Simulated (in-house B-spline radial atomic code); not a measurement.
## RPA and G0W0 on BHandHLYP: Th4+

Configuration [Xe] 4f14 5d10 6s2 6p6, mean-field start BHandHLYP. Computed with a B-spline radial code for spherical atoms: all electrons, scalar-relativistic (spin-free one-electron X2C), finite nucleus, each spin shell either full or empty, empty states to l = 9 with an (l + 1/2)⁻⁴ tail; G0W0 by contour deformation at full frequency.

Without the two-electron picture change, the correlation of inner shells comes somewhat too large for so heavy an element.

Spin-orbit coupling, left out, splits p levels strongly here.

Command:
```bash
python run_gw.py task.json out
```
Settings (radii: box in bohr, nucleus in fm):
```
Z                        90
electrons                86
configuration            [Xe] 4f14 5d10 6s2 6p6
hamiltonian              x2c
method                   bhandhlyp
lmax                     9
rms_radius               5.7848
spin_polarised           False
box_radius               11.96
intervals                67
```

Run time, properties included: 10 s on 1 thread of Arm Neoverse N1, with other jobs on the host.

Energies (hartree):

| term | value |
| --- | --- |
| mean-field total | -26452.98788 |
| Hartree-Fock functional on these orbitals | -26446.27753 |
| direct second order | -8.528 |
| second-order exchange | 2.1062 |
| SOSEX correction | 2.005 |

**Question.** What is the RPA correlation energy, and what remains with SOSEX?

**Answer.** RPA gives -7.6328 hartree (-2.42 eV per electron); RPA + SOSEX gives -5.6278, and the second-order doubles -6.4218 hartree (no singles). SOSEX takes back 26 % of the RPA value.

Quasi-particle levels (eV):

```csv
level,occupied,mean field,Σx - vxc,Σc,QP weight,G0W0
6p,yes,-58.38,-2.28,?,?,?
5f,no,-31.06,5.88,-3.87,0.952,-29.049
```

G0W0 = mean field + (Σx - vxc) + Σc, with Σc (partial-wave tail included) taken at the quasi-particle energy. Only the outer levels were computed. Levels of low weight are left out.

**Question.** Where does G0W0 put 6p?

**Answer.** At -61.66 eV, with Σc = -1.00 eV and a quasi-particle weight of 0.955. The tabulated removal energy is 58 ± 1.9 eV (NIST, tabulated theory); the calculation leaves out spin-orbit coupling, Breit and QED terms, and what these don't explain is the method's own error.
